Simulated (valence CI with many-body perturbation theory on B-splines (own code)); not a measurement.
# Missing levels of Lv⁸²⁺

Method: valence CI with perturbative core correlation (CI+MBPT): six valence electrons over a frozen Dirac-Fock core [Ar] 3d10, radial functions for each j: 9 s, 9 p, 8 d, 6 f, 3 g, 1 h, with the one-electron correlation potential Σ1, the two-electron term Σ2, the three-electron term Σ3, Breit, model QED; selected CI, second order for the rest, scaled by the run's own slope (own B-spline code, finite nucleus).

No measured spectrum was set against this ion. As an estimate, large intervals hold to a few tenths of a per cent, small ones and those within an open d or f shell to about a per cent. Among the levels kept, up to 750 cm⁻¹ of a level comes from second order outside the variational space, and about a tenth of that is noise between levels of different J, which matters for small intervals. The start configuration was taken from a lighter ion of the sequence.

```tsv
Level	E (Ry)
(4s^2 4p1/2^2 4p3/2^2) J=2	0.000
(4s^2 4p1/2^2 4p3/2^2) J=0	?
(4s^2 4p1/2^2 4p3/2 4d3/2) J=2	23.183
(4s^2 4p1/2^2 4p3/2 4d3/2) J=0	23.619
(4s^2 4p1/2^2 4p3/2 4d3/2) J=1	23.757
(4s^2 4p1/2^2 4p3/2 4d3/2) J=3	?
(4s^2 4p1/2^2 4p3/2 4d5/2) J=4	?
(4s^2 4p1/2^2 4p3/2 4d5/2) J=2	38.799
(4s^2 4p1/2^2 4p3/2 4d5/2) J=3	40.127
(4s^2 4p1/2^2 4p3/2 4d5/2) J=1	40.693
(4s^2 4p1/2^2 4d3/2^2) J=2	46.832
(4s^2 4p1/2^2 4d3/2^2) J=0	?
(4s^2 4p1/2^2 4d3/2 4d5/2) J=3	62.141
(4s^2 4p1/2^2 4d3/2 4d5/2) J=4	62.312
(4s^2 4p1/2^2 4d3/2 4d5/2) J=2	62.743
(4s^2 4p1/2^2 4d3/2 4d5/2) J=1	?
(4s^2 4p1/2^2 4p3/2 4f5/2) J=3	64.128
(4s^2 4p1/2^2 4p3/2 4f5/2) J=2	64.528
(4s^2 4p1/2^2 4p3/2 4f5/2) J=1	64.745
(4s^2 4p1/2^2 4p3/2 4f5/2) J=4	?
```

Levels are named by their leading jj configuration (3d3/2^4 stands for four electrons in 3d with j = 3/2), which in mixed levels can hold well under half, so a name can repeat and another be missing.

Q: The levels stand in rising order. What does the calculation give for the missing energies?

A: (4s^2 4p1/2^2 4p3/2^2) J=0 1.233; (4s^2 4p1/2^2 4p3/2 4d3/2) J=3 23.771; (4s^2 4p1/2^2 4p3/2 4d5/2) J=4 38.072; (4s^2 4p1/2^2 4d3/2^2) J=0 48.170; (4s^2 4p1/2^2 4d3/2 4d5/2) J=1 63.191; (4s^2 4p1/2^2 4p3/2 4f5/2) J=4 65.450.

Timing: the run behind this took 10 min of wall time on one thread of Intel Xeon at 2.3 GHz. The host was shared with other jobs.
